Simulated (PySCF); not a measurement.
One of the candidates below gave these computed data.

| technique | computed result |
| --- | --- |
| Couplings | largest of the computed one-bond spin–spin couplings (means over like bonds): 19F–13C -390.1, 19F–13C -389.9, 13C–1H +183.9, 13C–1H +171.0, 13C–13C +122.5, 13C–13C +53.8, 15N–1H -50.8, 15N–13C -6.5 Hz [B3LYP/pcJ-1] |
| Rotational structure | rotational constants A, B, C: 9.938, 1.971, 1.645 GHz [GFN2-xTB] |
| Triplet | lowest triplet excitation (Tamm–Dancoff): 3.67 eV [TDA PBE0/def2-SVPD] |
| NMR, other nuclei | isotropic shieldings of nuclei other than C and H, by class: -97 (1 N), 247 (1 F), 249 (1 F) ppm [GIAO PBE0/pcSseg-1] |
| Dipole | 1.80 D [PBE0/def2-SVPD] |
| 13C NMR | chemical shifts (computed TMS as zero) by class: 174.5 (1 C), 162.4 (1 C), 90.4 (1 C) ppm [GIAO PBE0/pcSseg-1] |
| Polarisability | 48.7 au [PBE0/def2-SVPD] |

Gas-phase values; electronic properties from PySCF, density fitting. Levels stand in brackets. Isolated species at its GFN2-xTB geometry (one conformer only). NMR classes are plain means over equivalent atoms (diastereotopic ones count apart unless rotation or inversion swaps them), as if these changed places fast.

Question: Which candidate is it?
A. `CC(F)(F)C#N`
B. `C#C[C@@H]1CCCN1`
C. `[H]/N=C\C=C(F)F`
D. `N#CC1CCCC1`

Answer: C. It is `[H]/N=C\C=C(F)F`. Numbering: `[H]/[N:1]=[CH:2]\[CH:3]=[C:4]([F:5])[F:6]`. Its formula, C3H3F2N, gives 2 degrees of unsaturation: 0 rings and 2 π bonds in the structure found. 3 carbons fall into 3 classes; from least to most shielded: =CF2 carbon [C4] (174.5 ppm), imine carbon [C2] (162.4 ppm), alkene CH carbon [C3] (90.4 ppm). The other shieldings belong to: -97 ppm, imine nitrogen [N1]; 247 ppm, vinyl fluorine [F5]; 249 ppm, vinyl fluorine [F6]. The couplings run between: -390.1 Hz, vinyl fluorine [F5] and =CF2 carbon [C4]; -389.9 Hz, vinyl fluorine [F6] and =CF2 carbon [C4]; +183.9 Hz, imine carbon [C2] and its hydrogen; +171.0 Hz, alkene CH carbon [C3] and its hydrogen; +122.5 Hz, alkene CH carbon [C3] and =CF2 carbon [C4]; +53.8 Hz, imine carbon [C2] and alkene CH carbon [C3]; -50.8 Hz, imine nitrogen [N1] and its hydrogen; -6.5 Hz, imine nitrogen [N1] and imine carbon [C2]. The optimised geometry has point group Cs and is an asymmetric top.

The others, at the same levels:
- `CC(F)(F)C#N` fails: its computed 13C shifts are 117.9 (1 C), 115.5 (1 C), 29.8 (1 C) ppm, rotational constant A is 5.167 GHz (against 9.938 GHz) and smallest rotational constant is 2.836 GHz (against 1.645 GHz).
- `N#CC1CCCC1` fails: it has 6 carbons where the 13C data count 3; its computed 13C shifts are 129.7 (1 C), 36.2 (2 C), 31.1 (2 C), 25.4 (1 C) ppm, rotational constant A is 5.318 GHz (against 9.938 GHz) and smallest rotational constant is 1.746 GHz (against 1.645 GHz).
- `C#C[C@@H]1CCCN1` fails: it has 6 carbons where the 13C data count 3; its computed 13C shifts are 91.4 (1 C), 77.6 (1 C), 51.1 (1 C), 46.5 (1 C), 34.6 (1 C), 24.1 (1 C) ppm, rotational constant A is 4.551 GHz (against 9.938 GHz) and smallest rotational constant is 2.058 GHz (against 1.645 GHz).

Each candidate is one conformer, not necessarily the lowest. Dipoles, sizes and rotational constants follow the conformer. The torsions of the flexible species, by atom-mapped SMILES:
- `[H]/[N:1]=[CH:2]\[CH:3]=[C:4]([F:5])[F:6]`: N1–C2–C3–C4 180°

The conformers of `N#CC1CCCC1` and `C#C[C@@H]1CCCN1` aren't listed.

Timing: 8 timed runs behind this (inputs of 9 to 16 atoms) took 7.5 to 47 s of wall time each (median 21 s), on one thread of Arm Neoverse V1 (where recorded). Among them: PBE0/pcSseg-1 NMR shielding (4 runs, 9 to 16 atoms), 7.5 to 21 s each; TDDFT PBE0/def2-SVPD (9 atoms), 17 s; B3LYP/pcJ-1 indirect spin-spin coupling (9 atoms), 41 s. This isn't a like-for-like benchmark. Some hosts were shared with other jobs, which can slow a run.
